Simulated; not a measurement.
The same hydrogenolysis along the group F, Cl, Br.

Computed with an electronic-structure code on PBE0-D4/def2-TZVP structures; ΔE is electronic, products minus reactants. CBS: MP2 limit from def2 TZ/QZ plus the TZ coupled-cluster correction, frozen cores. This one scheme is used for every species. DFT in def2-TZVPP. For Br outer-core shells are correlated without core-valence functions, which leaves a few kJ/mol of doubt a bond. Scalar relativity is left out up to krypton. One conformer a species, not always the lowest.

```tsv
reaction	CCSD(T)/CBS(def2) (eV)
`CC(F)CCF` + H₂ → `CCF` + `CCF`	-0.42
`CC(Cl)CCCl` + H₂ → `CCCl` + `CCCl`	?
`CC(Br)CCBr` + H₂ → `CCBr` + `CCBr`	-0.44
```

(1) Fill in the missing values. (Best estimate.)

Largest T1 diagnostic: 0.010, for `CC(F)CCF`.

## Answers

(1) The calculation gave: `CC(Cl)CCCl` + H₂ → `CCCl` + `CCCl`: -0.50 eV.

Wall times of runs on species here: PBE0-D4/def2-TZVP vibrational analysis (7 runs), 0.15 s to 5.3 min each. They ran on 2 to 4 threads of various AMD EPYC and Arm Neoverse processors (where recorded), plus one NVIDIA H100 GPU for 2 of the runs. Some shared hosts and GPUs; development build.
